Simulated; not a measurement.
Bond length: PBE against PBE0 for 8 species with Si–Si bonds (Å; each level at its own relaxed geometries; where no basis is named, def2-TZVP; DFT functionals carry a dispersion term only where D3 is named).

```
species                                                                    quantity    PBE
------------------------------------------------------------------  ---------------  -----
C2H9ClSi2 (SMILES C[SiH2][Si@@H](C)Cl), singlet                     mean Si–Si bond  2.354
C3H8Si2, C1C[Si][SiH2]C1 (C1), singlet                              mean Si–Si bond  2.400
C2H8F2Si2 (SMILES C[SiH2][Si@@H](F)CF), singlet                     mean Si–Si bond  2.358
C2H6F2Si2, C=[Si](C)[SiH](F)F (C1), singlet                         mean Si–Si bond  2.339
F3H5Si3 (SMILES F[SiH2][Si](F)(F)[SiH3]), singlet                   mean Si–Si bond  2.368
GeH5Si2 (charge +1), bonds 2 Ge–Si, 6 H–Si, 1 Si–Si (C2v), singlet  mean Si–Si bond  2.526
C2H10OSi2 (SMILES C[SiH2][Si@@H](C)O), singlet                      mean Si–Si bond  2.363
C2H9NSi2 (SMILES N[C@@H]1C[SiH2][SiH2]1), singlet                   mean Si–Si bond  2.338
```

In which direction, and by how much, should these PBE values differ from PBE0?

Over these rows PBE lies above PBE0 in 8 and below it in 0. Mean signed difference +0.009 Å (median +0.009), mean absolute 0.009 Å. Range: +0.006 (GeH5Si2 (charge +1), bonds 2 Ge–Si, 6 H–Si, 1 Si–Si (C2v), singlet) to +0.012 (C2H9NSi2 (SMILES N[C@@H]1C[SiH2][SiH2]1), singlet); nearest: GeH5Si2 (charge +1), bonds 2 Ge–Si, 6 H–Si, 1 Si–Si (C2v), singlet.

```tsv
species	quantity	PBE	PBE0	PBE − PBE0
C2H9ClSi2 (SMILES C[SiH2][Si@@H](C)Cl), singlet	mean Si–Si bond	2.354	2.345	+0.009
C3H8Si2, C1C[Si][SiH2]C1 (C1), singlet	mean Si–Si bond	2.400	2.391	+0.009
C2H8F2Si2 (SMILES C[SiH2][Si@@H](F)CF), singlet	mean Si–Si bond	2.358	2.349	+0.009
C2H6F2Si2, C=[Si](C)[SiH](F)F (C1), singlet	mean Si–Si bond	2.339	2.330	+0.008
F3H5Si3 (SMILES F[SiH2][Si](F)(F)[SiH3]), singlet	mean Si–Si bond	2.368	2.357	+0.011
GeH5Si2 (charge +1), bonds 2 Ge–Si, 6 H–Si, 1 Si–Si (C2v), singlet	mean Si–Si bond	2.526	2.520	+0.006
C2H10OSi2 (SMILES C[SiH2][Si@@H](C)O), singlet	mean Si–Si bond	2.363	2.354	+0.009
C2H9NSi2 (SMILES N[C@@H]1C[SiH2][SiH2]1), singlet	mean Si–Si bond	2.338	2.326	+0.012
```

PBE0 is itself an approximate functional, so these are differences between two approximations. How the rows were picked: each rests on the lowest structure that PBE0 found for a species, here main-group singlets alone whose bonds of this kind lie within 0.06 Å of each other, and only if it has the bonds drawn (isomer and cluster sets apart). 102 such values of this class stand on points that pass the checks (modes over 15 cm⁻¹, clear bonding, no singlet with degenerate open orbitals and, where defined, T1 under 0.022 for singlets or 0.03 for open shells and <S²> within 0.1 of the pure value); species with a large T1 in CCSD(T) are not taken. For 101 of them PBE reaches like points (same bonds, angles within 12°, torsions within 30°, angle sums at three-coordinate atoms within 8°) that pass too; the other 1 are left out, so the spread may be understated. These 8, one a species, are a random draw from those not tabulated elsewhere. Differences are taken before rounding.
